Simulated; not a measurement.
Valence configurations of the berkelium ion Bk2+ (all share [Rn]). Method: Dirac Kohn-Sham, PBE, spin-unpolarised, spherical densities, point nucleus; open shells fill j = l - 1/2 first; computed with a radial shooting solver on a logarithmic mesh with Libxc functionals. Energies are relative to 5f9; eigenvalues in eV.

valence,E (eV),e(5f5/2),e(5f7/2),e(6d3/2),e(7p1/2),e(7s1/2)
5f9,0.000,-18.017,-16.560,-,-,-
5f7 7s2,10.493,-29.680,-28.025,-,-,-18.546
5f8 6d1,4.153,-21.803,-20.256,-14.906,-,-
5f7.5 6d1 7s0.5,6.776,-24.688,-23.092,-16.174,-,-16.819
5f7 6d2,10.782,-25.802,-24.165,-16.222,-,-
5f7 6d1 7s1,10.445,-27.699,-26.054,-17.485,-,-17.630
5f7 7s1.5 7p0.5,12.909,-30.162,-28.507,-,-13.976,-18.820
5f8 7p1,7.647,-24.579,-23.020,-,-13.001,-
5f7 7s0.5 7p1.5,17.776,-31.112,-29.454,-,-14.463,-19.350
5f6 6d1 7p2,31.336,-35.890,-,-21.603,-15.131,-

NIST lists [Rn] 5f9 as the ground configuration; this level of theory agrees among the configurations tried. The energies are those of spherical spin-averaged densities, not of single terms.

Cost: 10 timed runs behind this took 0.2 to 0.22 s of wall time each (median 0.22 s), on one thread of Arm Neoverse V2. The hosts were shared with other jobs, which can slow a run.
